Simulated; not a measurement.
`[CH3][Ga]([CH3])[BH]Cl`. Charge 0, multiplicity 1.

Z-matrix (Å, degrees):
```
C
Ga 1 1.979
H 1 1.091 2 111.9
H 1 1.095 2 109.1 3 119.4
H 1 1.092 2 111.8 3 -122.6
C 2 1.978 1 117.7 3 -13.2
B 2 2.094 1 120.6 3 167.8
H 6 1.092 2 110.8 1 -36.0
H 6 1.091 2 113.2 1 -159.0
H 6 1.095 2 108.7 1 81.4
Cl 7 1.755 2 119.0 1 89.0
H 7 1.197 2 127.3 1 -91.0
```

**Question.** What are the harmonic wavenumbers in cm⁻¹ at PBE0-D4/def2-TZVP (finite differences of forces, unscaled)? (An estimate is asked.)

**Answer.** The program gave: 7i, 33, 45, 81, 130, 154, 190, 473, 546, 573, 615, 642, 697, 731, 772, 829, 1037, 1215, 1217, 1442, 1444, 1449, 1451, 2602, 3041, 3043, 3117, 3120, 3145, 3149.

Wall times of runs on this molecule (12 atoms): PBE0-D4/def2-TZVP relaxation, 3.3 min; PBE0-D4/def2-TZVP vibrational analysis, 3.9 min. They ran on 4 threads (processor not recorded). The program was a development build.
